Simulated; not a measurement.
C₃H₉Al⁻, that is AlH2(nPr) with one electron more. Charge -1, multiplicity 2. Geometry r2SCAN-D4/def2-SVP, that of the neutral singlet; atoms count from 1.

```xyz
13

Al    0.785    1.867    1.301
H    -0.255    2.927    1.879
H     2.193    1.699    2.032
C     0.319    0.731   -0.237
C    -0.278   -0.632    0.175
C    -0.638   -1.517   -1.017
H     1.217    0.553   -0.859
H    -0.404    1.256   -0.891
H    -1.185   -0.479    0.791
H     0.434   -1.177    0.823
H     0.253   -1.726   -1.633
H    -1.063   -2.482   -0.698
H    -1.378   -1.019   -1.666
```

The highest occupied level of the charge -1 doublet lies above zero (up to 1.57 eV). Energy differences put its binding near zero (0.00 eV; vertical, to the charge 0 singlet, at PBE0-D4/def2-TZVPD), which leaves it undecided.

Estimate the Mulliken populations from the PBE0/def2-TZVPD orbitals of the program.


```json
{"atom": "Al1", "charge (e)": "-0.59", "spin (α − β)": "0.89"}
{"atom": "H2", "charge (e)": "-0.10", "spin (α − β)": "-0.02"}
{"atom": "H3", "charge (e)": "-0.11", "spin (α − β)": "-0.02"}
{"atom": "C4", "charge (e)": "-0.38", "spin (α − β)": "-0.08"}
{"atom": "C5", "charge (e)": "-0.53", "spin (α − β)": "0.44"}
{"atom": "C6", "charge (e)": "-0.74", "spin (α − β)": "-0.02"}
{"atom": "H7", "charge (e)": "0.22", "spin (α − β)": "-0.03"}
{"atom": "H8", "charge (e)": "0.21", "spin (α − β)": "-0.02"}
{"atom": "H9", "charge (e)": "0.23", "spin (α − β)": "-0.07"}
{"atom": "H10", "charge (e)": "0.21", "spin (α − β)": "-0.04"}
{"atom": "H11", "charge (e)": "0.20", "spin (α − β)": "-0.01"}
{"atom": "H12", "charge (e)": "0.19", "spin (α − β)": "-0.01"}
{"atom": "H13", "charge (e)": "0.20", "spin (α − β)": "-0.01"}
```
Mulliken values and Mayer orders depend strongly on the basis. With diffuse functions, as here, like atoms can get unlike values, and bond orders can come out too low or too high.

Where does the spin sit?

Summed by element: Al 0.89, H -0.23, C 0.33, of 1 unpaired in all. Largest on single atoms: Al1 0.89, C5 0.44, C4 -0.08.

And the Mayer bond orders between bonded heavy atoms (over 0.3)?

Al1–C4 0.77 (1.97 Å); C4–C5 0.91 (1.54 Å); C5–C6 0.72 (1.53 Å). Values over 0.3 also appear between atoms too far apart for a bond (Al1–C5 0.94 at 2.94 Å); they arise where an orbital or an unpaired electron spreads over both atoms.
